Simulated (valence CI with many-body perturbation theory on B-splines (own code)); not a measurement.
**Questions on Sg¹⁰¹⁺**

Calculated by relativistic CI+MBPT: three valence electrons over a frozen Dirac-Fock core [He], a basis of 11 s, 11 p, 10 d, 8 f, 5 g, 2 h functions for each j, with the one-electron correlation potential Σ1, the two-electron term Σ2, the three-electron term Σ3, Breit, model QED; selected CI, second order for the rest, scaled by the run's own slope (own B-spline code, finite nucleus).

The last digits are not significant, and no measured levels were compared; by estimate large intervals hold to a few tenths of a per cent, small ones and those within an open d or f shell to about a per cent.

Levels are named by their leading jj configuration (3d3/2^4 stands for four electrons in 3d with j = 3/2), which in mixed levels can hold well under half, so a name can repeat and another be missing.

Rates and lifetimes use the calculated energies. Strong lines usually hold to 10 to 20 %, long lifetimes can be off by a factor of two.

**Question.** What is the ground level?

**Answer.** (2s^2 2p1/2) J=1/2, composition 100 % 2s²2p ²P°, g = 0.544.

**Question.** Where does the other parity begin?

**Answer.** At (2s 2p1/2^2) J=1/2, 4097.1 × 10³ cm⁻¹.

**Question.** Among levels below 332100 × 10³ cm⁻¹, which E1 lines absorb most strongly from the ground level?

**Answer.** to (2s^2 3d3/2) J=3/2 at 0.04258 nm, f = 0.419; to (2s 2p1/2 2p3/2) J=3/2 at 0.1383 nm, f = 0.355; to (2s 2p1/2 3p1/2) J=3/2 at 0.04615 nm, f = 0.184.

**Question.** What is the ionisation energy?

**Answer.** 45678 eV; NIST lists 45700 ± 500 eV (theoretical).

**Question.** How well does LS coupling describe the low levels?

**Answer.** Among the lowest 20 levels the leading LS term, summed over configurations, holds 76 % on average. For single configurations the figures are 75 % in LS and 99 % in jj coupling. Terms mix most in the J = 1/2 level at 4097.1 × 10³ cm⁻¹, where the leading one holds 46 %.

Run time: the run behind this took 1.8 min of wall time on one thread of Intel Xeon Platinum 8259CL (Skylake/Cascade Lake). The host was shared with other jobs, which can slow a run.
